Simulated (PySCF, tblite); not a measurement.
Isomers of C6H7N2 (doublet state), one GFN2-xTB conformer each. Single-point energies are computed at B3LYP/pcH-1 (PySCF, gas phase, no added dispersion term), electronic only. GFN2-xTB treats the open shell by occupation alone, and not every SCF solution was tested for stability.

| SMILES | GFN2-xTB relative energy (kJ/mol) |
| --- | --- |
| C/N=C1\[CH][C@H](C#N)C1 | 176.2 |
| [H]/N=C1/C[N][C@H]1C#CC | 318.2 |
| [H]/[C]=C\[C@@H](N)/C=C/C#N | 364.3 |
| [CH2]c1nccnc1C | 0.0 |

Conformers: `[H]/[N:8]=[C:7]1\[C@H:4]([C:3]#[C:2][CH3:1])[N:5][CH2:6]1` (doublet state) with C3–C4–N5–C6 -138°, C4–N5–C6–C7 14°, N5–C6–C7–N8 155°, C3–C4–C7–C6 135°; `[H]/[C:1]=[CH:2]\[C@@H:3]([NH2:4])/[CH:5]=[CH:6]/[C:7]#[N:8]` (doublet state) with C1–C2–C3–N4 117°, C2–C3–N4–H 62° and -63°, C2–C3–C5–C6 94°; `[CH2:1][c:2]1[n:3][cH:4][cH:5][n:6][c:7]1[CH3:8]` (doublet state) with H–C1–C2–N3 -5° and 177°.

Question: What does B3LYP/pcH-1 give for the same structures?

Answer: 
| SMILES | B3LYP/pcH-1 E (Eh) | B3LYP/pcH-1 (kJ/mol) | GFN2-xTB (kJ/mol) | point group |
| --- | --- | --- | --- | --- |
| [CH2]c1nccnc1C | -342.32102 | 0.0 | 0.0 | – |
| C/N=C1\[CH][C@H](C#N)C1 | -342.26395 | 149.8 | 176.2 | C1 |
| [H]/[C]=C\[C@@H](N)/C=C/C#N | -342.22715 | 246.5 | 364.3 | C1 |
| [H]/N=C1/C[N][C@H]1C#CC | -342.20015 | 317.3 | 318.2 | C1 |

Both levels put the same isomer lowest; measured from each level's own lowest isomer, the values differ by up to 117.8 kJ/mol ([H]/[C]=C\[C@@H](N)/C=C/C#N: 364.3 against 246.5). As drawn, the highest has a four-membered ring and an N–H bond, which the lowest lacks.

Question: What happens when harmonic zero-point energies from GFN2-xTB frequencies are added?

Answer: 
```
                     SMILES  ZPE (kJ/mol)  electronic (kJ/mol)  with ZPE (kJ/mol)
             [CH2]c1nccnc1C         301.9                  0.0                0.0
    C/N=C1\[CH][C@H](C#N)C1         298.0                149.8              146.0
[H]/[C]=C\[C@@H](N)/C=C/C#N         293.6                246.5              238.1
    [H]/N=C1/C[N][C@H]1C#CC         294.5                317.3              309.9
```

The zero-point energies span 8.3 kJ/mol. The order is unchanged.

Wall-clock times with 15 atoms in the input: PySCF (4 runs), 58 to 97 s each. They ran on one thread of various Arm Neoverse and Intel Xeon processors. Each time covers all that its run computed. The hosts were shared, so the times are rough.
